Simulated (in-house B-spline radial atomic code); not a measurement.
## The neptunium ion Np⁺: [Rn] (5f5/2)3 (6d5/2)2 7s1 (an excited or competing configuration)

Method: Dirac-Hartree-Fock, average of the jj configuration, Fermi nucleus of rms radius 5.74355 fm. Calculated with a B-spline radial code for spherical atoms.

Screening seen three ways: the hydrogenic charge with the same mean radius, Z_r = [3n² - l(l+1)]/(2<r>), the one with the same energy, Z_e = n√(-2ε), and Slater's rules. Values are occupation-weighted means over j. An effective charge above Z reflects the relativistic contraction of the inner shells.

| shell | electrons | ε (eV) | <r> (bohr) | Z_r | Z_e | Slater |
| --- | --- | --- | --- | --- | --- | --- |
| 1s | 2 | -119550 | 0.01344 | 111.61 | 93.74 | 92.70 |
| 2s | 2 | -22621 | 0.05559 | 107.93 | 81.55 | 88.85 |
| 2p | 6 | -19099 | 0.05189 | 96.35 | 74.93 | 88.85 |
| 3s | 2 | -5825.8 | 0.1447 | 93.31 | 62.08 | 81.75 |
| 3p | 6 | -4821.4 | 0.1483 | 84.29 | 56.47 | 81.75 |
| 3d | 10 | -3803.8 | 0.1366 | 76.87 | 50.16 | 71.85 |
| 4s | 2 | -1549.6 | 0.3143 | 76.36 | 42.69 | 65.25 |
| 4p | 6 | -1211.8 | 0.3362 | 68.42 | 37.75 | 65.25 |
| 4d | 10 | -827.91 | 0.351 | 59.83 | 31.20 | 53.85 |
| 4f | 14 | -443.13 | 0.3472 | 51.84 | 22.83 | 42.45 |
| 5s | 2 | -370.2 | 0.6572 | 57.06 | 26.08 | 35.35 |
| 5p | 6 | -260.9 | 0.7328 | 49.81 | 21.90 | 35.35 |
| 5d | 10 | -130.24 | 0.8622 | 40.01 | 15.47 | 21.85 |
| 6s | 2 | -69.888 | 1.448 | 37.28 | 13.60 | 12.70 |
| 6p | 6 | -39.923 | 1.744 | 30.39 | 10.28 | 12.70 |
| 5f | 3 | -21.33 | 1.276 | 24.69 | 6.26 | 14.30 |
| 7s | 1 | -11.936 | 3.748 | 19.61 | 6.56 | 3.50 |
| 6d | 2 | -11.725 | 2.831 | 18.01 | 5.57 | 3.65 |

The least bound orbital is 6d5/2 at -11.73 eV, while the most diffuse is 7s1/2 (<r> = 3.748 bohr against 2.831 bohr): energy order and size order differ.

For the 1s electron the small component carries 13.1 % of the norm, the zero-frequency Breit interaction raises the level by 530.7 eV, self-energy by 365.8 eV, and vacuum polarisation lowers it by 92.7 eV.

Run time: the calculation behind this took 1.7 s of wall time on one thread (processor not recorded).
